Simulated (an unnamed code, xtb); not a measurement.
One start, two levels: Ge2H8Si (intended: SMILES [GeH3][SiH2][GeH3]), torsions set: H4-Ge1-Si2-Ge3 = -120 deg, Ge1-Si2-Ge3-H9 = -60 deg.

```xyz
11

Ge    -0.7139     1.7502    -0.3276
Si     0.9098     0.2262     0.2955
Ge     0.0532    -1.9137     0.1099
H     -0.2069     2.5810    -1.5339
H     -2.0047     0.9892    -0.7240
H     -1.0153     2.6930     0.8651
H      1.3090     0.4760     1.6884
H      2.0782     0.3654    -0.5862
H     -1.1796    -2.0537     1.0387
H      1.1377    -2.9374     0.5325
H     -0.3677    -2.1762    -1.3586
```
Charge 0, spin multiplicity 1.

With GFN2-xTB in xtb the first stationary point (probably a shallow saddle point (28i cm⁻¹; another run reaches a lower structure with the same bonds); Cs, probably held by the symmetry of the start) lies 28.70 kJ/mol below the start; following the imaginary mode (26i cm⁻¹) of another run's stationary point ends 0.10 kJ/mol lower than this one, on a nearly flat surface (lowest mode 3.5i cm⁻¹); the intended bonds are there; point group C1.

What does PBE-D3(BJ)/def2-TZVP, restricted in the unnamed code give from the same start?

The same connectivity: the first stationary point (first-order saddle, 80i cm⁻¹; Cs, probably held by the symmetry of the start) lies 10.07 kJ/mol below the start; after following the imaginary mode down by a further 2.89 kJ/mol, the intended bonds are there; point group C2v.
Bond lengths (Å): Ge1–Si2 2.388, Ge1–H4 1.548, Ge1–H5 1.548, Ge1–H6 1.548, Si2–Ge3 2.388, Si2–H7 1.498, Si2–H8 1.498, Ge3–H9 1.548, Ge3–H10 1.548, Ge3–H11 1.548; angles (°): Si2–Ge1–H4 111.5, Si2–Ge1–H5 110.3, Si2–Ge1–H6 110.2, H4–Ge1–H5 108.3, H4–Ge1–H6 108.3, H5–Ge1–H6 108.1, Ge1–Si2–Ge3 110.7, Ge1–Si2–H7 109.5, Ge1–Si2–H8 109.5, Ge3–Si2–H7 109.5, Ge3–Si2–H8 109.5, H7–Si2–H8 108.1, Si2–Ge3–H9 110.2, Si2–Ge3–H10 111.5 (the first ones only).  Bonds are judged by distance (1.2 times the sum of covalent radii, 1.32 for bridging hydrogen, 1.5 where pieces are held stiffly; atoms across a flat four-ring of two O, N, S or halogen bridges, and doubly bridged s-block atoms, are not joined).
